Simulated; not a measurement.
The structure below was handed to an optimiser as a first guess. RuH2, multiplicity 1.

```xyz
3

Ru    -0.0203     0.0023    -0.3025
H      1.7214    -0.0338     0.1134
H     -1.7011     0.0315     0.1891
```
Charge 0, spin multiplicity 1.

Task: Where does a relaxation with PBE/def2-TZVP with def2 ECPs, unrestricted take it?

Result: After 7 energy evaluations the energy has fallen by 32.3 kcal/mol and the intended bonds are there, in a shape that is bent, 99°. The end point (C2v): minimum.

Final geometry:
Distances (Å): Ru1–H2 1.571, Ru1–H3 1.571; angles (°): H2–Ru1–H3 98.7.

At this level the state lies 7.35 kcal/mol above the end found at multiplicity 3. With <S²> = 0.98, this M_S = 0 solution mixes singlet and triplet and is not a pure singlet. Spin–orbit coupling is left out, which matters for heavy atoms. Bonds are judged by distance (1.2 times the sum of covalent radii, 1.32 for bridging hydrogen, 1.5 where pieces are held stiffly; atoms across a flat four-ring of two O, N, S or halogen bridges, and doubly bridged s-block atoms, are not joined).
